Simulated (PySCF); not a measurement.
Cu(en)2 (C4H16CuN4), SMILES C1C[NH2]->[Cu+2]2(<-[NH2]1)<-[NH2]CC[NH2]->2 (connectivity only; charge and spin as stated), charge +2, multiplicity 2. Atoms are numbered in the order given.

```xyz
25

Cu     0.0000     0.0000     0.0000
C      2.7890    -0.6721     0.3472
C      2.7890     0.6721    -0.3472
N      1.5210     1.3716     0.0090
N      1.5210    -1.3716    -0.0090
H      3.6705    -1.2691     0.0629
H      2.8136    -0.5513     1.4426
H      3.6705     1.2691    -0.0629
H      2.8136     0.5513    -1.4426
H      1.6013     1.7702     0.9537
H      1.3753     2.1783    -0.6081
H      1.6013    -1.7702    -0.9537
H      1.3753    -2.1783     0.6081
C     -2.7890    -0.6721    -0.3472
C     -2.7890     0.6721     0.3472
N     -1.5210     1.3716    -0.0090
N     -1.5210    -1.3716     0.0090
H     -3.6705    -1.2691    -0.0629
H     -2.8136    -0.5513    -1.4426
H     -3.6705     1.2691     0.0629
H     -2.8136     0.5513     1.4426
H     -1.6013     1.7702    -0.9537
H     -1.3753     2.1783     0.6081
H     -1.6013    -1.7702     0.9537
H     -1.3753    -2.1783    -0.6081
```
Charge +2, spin multiplicity 2.

Geometry: r2SCAN-D4/def2-SVP. The spin state was assumed, not searched. The isomer is the one that the SMILES or the coordinates give; other isomers of the formula were not compared. Other conformers were not sampled.

Calculation: PBE/def2-SVP (PySCF).

ESP charges are fitted to the potential on shells at 1.4 to 2.0 van der Waals radii. Atomic charges (e):

```json
[
 {"atom": "Cu1", "ESP fit": "0.43", "meta-Löwdin": "0.87", "Mulliken spin": "0.47"},
 {"atom": "C2", "ESP fit": "0.01", "meta-Löwdin": "-0.09", "Mulliken spin": "0.00"},
 {"atom": "C3", "ESP fit": "0.01", "meta-Löwdin": "-0.09", "Mulliken spin": "0.00"},
 {"atom": "N4", "ESP fit": "-0.43", "meta-Löwdin": "-0.41", "Mulliken spin": "0.13"},
 {"atom": "N5", "ESP fit": "-0.43", "meta-Löwdin": "-0.41", "Mulliken spin": "0.13"},
 {"atom": "H6", "ESP fit": "0.11", "meta-Löwdin": "0.15", "Mulliken spin": "0.01"},
 {"atom": "H7", "ESP fit": "0.11", "meta-Löwdin": "0.13", "Mulliken spin": "0.00"},
 {"atom": "H8", "ESP fit": "0.11", "meta-Löwdin": "0.15", "Mulliken spin": "0.01"},
 {"atom": "H9", "ESP fit": "0.11", "meta-Löwdin": "0.13", "Mulliken spin": "0.00"},
 {"atom": "H10", "ESP fit": "0.30", "meta-Löwdin": "0.25", "Mulliken spin": "0.00"},
 {"atom": "H11", "ESP fit": "0.29", "meta-Löwdin": "0.25", "Mulliken spin": "0.00"},
 {"atom": "H12", "ESP fit": "0.30", "meta-Löwdin": "0.25", "Mulliken spin": "0.00"},
 {"atom": "H13", "ESP fit": "0.29", "meta-Löwdin": "0.25", "Mulliken spin": "0.00"},
 {"atom": "C14", "ESP fit": "0.01", "meta-Löwdin": "-0.09", "Mulliken spin": "0.00"},
 {"atom": "C15", "ESP fit": "0.01", "meta-Löwdin": "-0.09", "Mulliken spin": "0.00"},
 {"atom": "N16", "ESP fit": "-0.43", "meta-Löwdin": "-0.41", "Mulliken spin": "0.13"},
 {"atom": "N17", "ESP fit": "-0.43", "meta-Löwdin": "-0.41", "Mulliken spin": "0.13"},
 {"atom": "H18", "ESP fit": "0.11", "meta-Löwdin": "0.15", "Mulliken spin": "0.01"},
 {"atom": "H19", "ESP fit": "0.11", "meta-Löwdin": "0.13", "Mulliken spin": "0.00"},
 {"atom": "H20", "ESP fit": "0.11", "meta-Löwdin": "0.15", "Mulliken spin": "0.01"},
 {"atom": "H21", "ESP fit": "0.11", "meta-Löwdin": "0.13", "Mulliken spin": "0.00"},
 {"atom": "H22", "ESP fit": "0.30", "meta-Löwdin": "0.25", "Mulliken spin": "0.00"},
 {"atom": "H23", "ESP fit": "0.29", "meta-Löwdin": "0.25", "Mulliken spin": "0.00"},
 {"atom": "H24", "ESP fit": "0.30", "meta-Löwdin": "0.25", "Mulliken spin": "0.00"},
 {"atom": "H25", "ESP fit": "0.29", "meta-Löwdin": "0.25", "Mulliken spin": "0.00"}
]
```
